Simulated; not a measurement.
Reactions of `C[SiH](Cl)OC=S`.

Calculated with an electronic-structure code (gas phase, PBE0-D4/def2-TZVP geometries, no zero-point term in ΔE). CCSD(T)/CBS adds triple-zeta CCSD(T) − MP2 to the extrapolated MP2 energy (def2 sets, frozen cores). This one scheme is used for every species, atoms too. Functionals use def2-TZVPP. No spin–orbit coupling; open shells (•) take unrestricted orbitals. Spin–orbit coupling would lower the free atoms: a little for C, Cl, O, S, Si. Elements past krypton have def2 core potentials. For I, In outer-core shells are correlated without core-valence functions, so the limit isn't a true one: a few kJ/mol of doubt a bond, and 10 to 20 or more in all where bonds break to atoms. Each species was taken in one conformer, which may not be the lowest.

| reaction | PBE-D4 (kJ/mol) | HF/CBS(def2) (kJ/mol) | CCSD/CBS(def2) (kJ/mol) | ωB97X-V (kJ/mol) |
| --- | --- | --- | --- | --- |
| `C[SiH](Cl)OC=S` + HI → `C[SiH](Cl)I` + `OC=S` | -4 | 21 | 8 | 10 |
| `C[SiH](Cl)OC=S` + HCl → `C[SiH](Cl)Cl` + `OC=S` | -16 | -2 | -5 | -8 |
| `C[SiH](Cl)OC=S` + H₂ → `C[SiH2]Cl` + `OC=S` | 69 | 66 | 76 | 74 |
| `C[SiH](Cl)OC=S` → 2 C• + Cl• + 5 H• + O• + S• + Si• | 4252 | 2998 | 4080 | 4172 |
| `C[SiH](Cl)OC=S` + H₂ → `C=S` + `C[SiH](O)Cl` | -28 | -67 | -58 | -42 |
| `C[SiH](Cl)OC=S` → `C[Si]Cl` + `OC=S` | 269 | 292 | 289 | 298 |
| `C[SiH](Cl)OC=S` + `[NH2][AlH2]` → `C[SiH](Cl)[NH][AlH2]` + `OC=S` | 20 | 32 | 26 | 25 |
| `C[SiH](Cl)OC=S` + NH₃ → `C[SiH](N)Cl` + `OC=S` | 26 | 35 | 34 | 31 |
| `C[SiH](Cl)OC=S` + `[NH2][InH2]` → `S=C[NH][InH2]` + `C[SiH](O)Cl` | -75 | -80 | -76 | -71 |
| `C[SiH](Cl)OC=S` → `COC=S` + `[SiH]Cl` | 364 | 370 | 384 | 387 |

Q: Give the CCSD(T)/CBS values in the same order. (Estimate.)

A: the program gave: 6, -5, 79, 4158, -51, 290, 25, 34, -75, 385 kJ/mol.

Largest T1 diagnostic: 0.018, for `S=C[NH][InH2]`.

Wall times of runs on species here (2 to 12 atoms): PBE-D4/def2-TZVPP single point (19 runs), 0.1 to 3.9 s each on 2 to 4 threads; PBE0-D4/def2-TZVP vibrational analysis (17 runs), 0.15 s to 2.5 min each on 2 to 4 threads, plus one NVIDIA H100 GPU for one of the runs. They ran on various AMD EPYC, Arm Neoverse and Intel Xeon processors (where recorded). Some hosts and some GPUs were shared, and the program was a development build.
